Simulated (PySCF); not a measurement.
Bonds: Cu1-P2 2.202 Å, Cu1-Se6 2.260 Å, Se6-C7 1.967 Å. P2 carries H3, H4, H5; C7 carries H8, H9, H10.

Geometry: PBE0-D3(BJ)/def2-SVP; GIAO shifts from PySCF 2.14.0 with density-fitted response routines, gas phase, non-relativistic, averaged over equivalent atoms.

At PBE0/pcSseg-1 (pcSseg-2 on Cu) (185 basis functions, 38 s wall time on 1 thread of an Arm Neoverse V1, shared host):
```csv
atoms,δ (ppm)
P2,-239.8
H3/H4/H5,3.48
H8/H9/H10,1.66
Se6,-216.6
C7,4.1
```

δ = σ(ref) − σ, references computed at the same level: 31P (310.13 ppm) vs H3PO4; TMS for 1H (31.27 ppm) and 13C (184.41 ppm); 77Se (1769.71 ppm) vs Me2Se.

Q: Predict the values at PBE/pcSseg-1 (pcSseg-2 on Cu) on the same geometry.

A: 
| atoms | δ at PBE/pcSseg-1 (pcSseg-2 on Cu) | change |
| --- | --- | --- |
| P2 | -247.4 | -7.6 |
| H3/H4/H5 | 3.65 | +0.17 |
| H8/H9/H10 | 1.79 | +0.13 |
| Se6 | -122.2 | +94.4 |
| C7 | 5.7 | +1.6 |

δ = σ(ref) − σ, references computed at the same level: 31P (σref 295.64) vs H3PO4; 1H (σref 31.20), 13C (σref 180.03) against TMS; 77Se (σref 1669.66) vs Me2Se.

The largest change is at Se6 (selenium bonded to C, Cu). Cost: 185 basis functions, 36 s wall time on 1 thread of an Arm Neoverse V1, shared host.

Relativistic effects, spin–orbit coupling among them, are left out; they matter for Se and for the light atoms bonded to it. Experimental scales use liquid or dissolved standards, which lie at an offset from isolated H3PO4.
